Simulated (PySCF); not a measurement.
## Bk(68+): ionisation energy

Bk(68+) [Ar] 3d10 4s1 [4s1/2^1, M_J = 1/2] → Bk(69+) [Ar] 3d10, as a difference of total energies. All numbers are calculated (PySCF 2.14, the two-component X2C-1e Hamiltonian, in an uncontracted even-tempered set (15 s from 14 bohr⁻², ratio 2.8; 13 p from 18 bohr⁻², ratio 2.8; 8 d from 31 bohr⁻², ratio 2.8; 4 f from 68 bohr⁻², ratio 3)). Correlated levels: [Ne] frozen; the 70 highest virtual spinors dropped. "Screened" scales the spin-orbit matrix elements by Boettger's factors to mimic the two-electron term; Breit and QED terms are absent.

| method | ionisation energy (eV) |
| --- | --- |
| GHF (spin-free) | 5339.4 |
| GMP2 (spin-free) | 5340.8 |
| GHF (screened spin-orbit) | 5337.5 |
| GMP2 (screened spin-orbit) | 5338.9 |

Breit and QED terms and the two-electron picture change are absent.

For comparison: 5360 ± 50 eV (theoretical estimate listed by NIST; NIST Atomic Spectra Database, ionization energies).
